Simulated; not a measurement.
Complexes of Cu with 9 d electrons: PBE-D4/def2-TZVP single points on relaxed structures, gas phase. HOMO and LUMO are taken over both spins. Binding counts from free atoms in the multiplicity of their measured ground term, without zero-point energy. The spins of the ions were chosen, not always searched. Names give formal oxidation states. A dash marks a value that wasn't run or was left out as unsound. The structures are stationary points that may keep the symmetry of their start. Remarks come from the PBE and PBE0 runs and from stability tests at other levels; not every state was tested. HOMO above LUMO (over both spins in singlets and doublets, within one spin in higher multiplets; at PBE or PBE0), or a gap under 0.15 eV within one spin, warns that the state may not be the lowest or that an electron is smeared out.

```
                                       species  atoms                          state            geometry  HOMO (eV)  LUMO (eV)  gap (eV)  vertical IE (eV)  binding per atom (eV)  point group (within 0.1 Å)                                                    remarks
            trans-Cu(OH)2(SMe2)2 (C4H14CuO2S2)     23  doublet; oxidised ion singlet     PBE-D4/def2-SVP      -4.13      -3.40      0.73              6.61                   3.70                          C2                                                          –
trans-Cu(NH3)2(malonaldehydate)2 (C6H12CuN2O4)     25  doublet; oxidised ion triplet     PBE-D4/def2-SVP      -4.01      -3.53      0.48              6.84                   4.39                           –  gap within one spin near zero at PBE or PBE0 (+1 triplet)
                   cis-Cu(NH3)2Cl2 (CuN2Cl2H6)     11  doublet; oxidised ion singlet  r2SCAN-D4/def2-SVP      -5.28      -4.43      0.85                 –                   3.13                          C2                  restricted singlet, untested (+1 singlet)
                       Cu(en)(ox) (C4H8CuN2O4)     19  doublet; oxidised ion triplet  r2SCAN-D4/def2-SVP      -4.44      -3.59      0.85              7.59                   4.44                          C2                                                          –
                 cis-Cu(acnac)2 (C10H16CuN2O2)     31  doublet; oxidised ion triplet     PBE-D4/def2-SVP      -4.21      -3.20      1.01              6.80                   4.57                           –                                                          –
                   Cu(NH3)2(NCS)2 (C2H6CuN4S2)     15  doublet; oxidised ion triplet  r2SCAN-D4/def2-SVP      -4.76      -4.19      0.57              7.34                   4.02                          C2  gap within one spin near zero at PBE or PBE0 (+1 triplet)
```

Question: Estimate the rows for [Cu(H2O)3Br]+ (CuBrO3H6⁺) (doublet; oxidised ion triplet, PBE0-D4/def2-SVP geometry); Cu(en)(CN)2 (C4H8CuN4) (doublet; oxidised ion singlet, PBE-D4/def2-SVP geometry); Cu(NH2)2 (CuN2H4) (doublet; oxidised ion triplet, r2SCAN-D4/def2-TZVP geometry).

Answer: 
```csv
species,atoms,state,geometry,HOMO (eV),LUMO (eV),gap (eV),vertical IE (eV),binding per atom (eV),point group (within 0.1 Å)
[Cu(H2O)3Br]+ (CuBrO3H6⁺),11,doublet; oxidised ion triplet,PBE0-D4/def2-SVP,-10.43,-9.81,0.63,13.84,–,C2
Cu(en)(CN)2 (C4H8CuN4),17,doublet; oxidised ion singlet,PBE-D4/def2-SVP,-5.05,-4.23,0.83,7.78,4.27,C2
Cu(NH2)2 (CuN2H4),7,doublet; oxidised ion triplet,r2SCAN-D4/def2-TZVP,-4.89,-3.90,0.99,8.52,3.16,D2h
```

The gap (eV) runs from 0.48 (trans-Cu(NH3)2(malonaldehydate)2) to 1.01 (cis-Cu(acnac)2). The vertical IE (eV) runs from 6.61 (trans-Cu(OH)2(SMe2)2) to 13.84 ([Cu(H2O)3Br]+).

Wall-clock times, where recorded: r2SCAN-D4/def2-TZVP relaxation (7 atoms), 3.9 s on 4 threads; PBE-D4/def2-TZVP single point (21 runs, 7 to 31 atoms), 0.8 to 16 s each on 2 to 4 threads, plus one NVIDIA H100 GPU for 9 of the runs; PBE0-D4/def2-TZVP single point (9 runs, 7 to 31 atoms), 1.2 to 41 s each on 2 to 4 threads, plus one NVIDIA H100 GPU for 4 of the runs; PBE-D4/def2-SVP relaxation (4 runs, 17 to 31 atoms), 16 to 29 s each on 2 to 4 threads, plus one NVIDIA H100 GPU for 3 of the runs; PBE0-D4/def2-SVP relaxation (11 atoms), 35 s on 4 threads; r2SCAN-D4/def2-SVP relaxation (3 runs, 11 to 19 atoms), 2.1 to 2.7 min each on 2 to 4 threads, plus one NVIDIA H100 GPU for one of the runs. They ran on 2 to 4 threads of various AMD EPYC, Arm Neoverse and Intel Xeon processors, plus one NVIDIA H100 GPU for 17 of the runs. Launch command of the longest: `dft run in.yaml --threads 2 --pin off --events-out ev --progress --plain --max-ram 22528MiB --backend cuda --devices 0, --max-vram 18GiB`. The times give a sense of scale, and aren't a controlled comparison. The hosts and some GPUs were shared with other jobs. The program was a development build.
